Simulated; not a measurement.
Species: the nobelium ion No3+. Configuration: [Rn] 5f12.5 7p0.5 (fractional occupations, a model configuration). Method: Dirac Kohn-Sham, XLYP, spin-unpolarised, spherical densities, point nucleus; open shells are shared between the two j in proportion to 2j + 1; computed with a radial shooting solver on a logarithmic mesh with Libxc functionals.

Unscreened Slater integrals over Kohn-Sham orbitals (cm^-1). Large and small components are both included.

integral          value
F0(7p3/2,7p3/2)   53304
F2(7p3/2,7p3/2)   29523
F0(7p3/2,7p1/2)   56549
G2(7p3/2,7p1/2)   28689
F0(7p3/2,5f7/2)   68994
F2(7p3/2,5f7/2)   12490
G2(7p3/2,5f7/2)  3455.5
G4(7p3/2,5f7/2)  3106.9
F0(7p3/2,5f5/2)   69145
F2(7p3/2,5f5/2)   12143
G2(7p3/2,5f5/2)  3337.1
G4(7p3/2,5f5/2)  2998.0
F0(7p1/2,7p1/2)   60932
F0(7p1/2,5f7/2)   77618
G4(7p1/2,5f7/2)  3840.8
F0(7p1/2,5f5/2)   77805
G2(7p1/2,5f5/2)  4088.8
F0(5f7/2,5f7/2)  197850
F2(5f7/2,5f7/2)   98213
F4(5f7/2,5f7/2)   64236
F6(5f7/2,5f7/2)   47222
F0(5f7/2,5f5/2)  200690
F2(5f7/2,5f5/2)   99683
F4(5f7/2,5f5/2)   65240
G2(5f7/2,5f5/2)   99493
G4(5f7/2,5f5/2)   65138
G6(5f7/2,5f5/2)   47909
F0(5f5/2,5f5/2)  203650
F2(5f5/2,5f5/2)  101310
F4(5f5/2,5f5/2)   66372

Run time: the calculation behind this needed 0.22 s of wall time on one thread (processor not recorded).
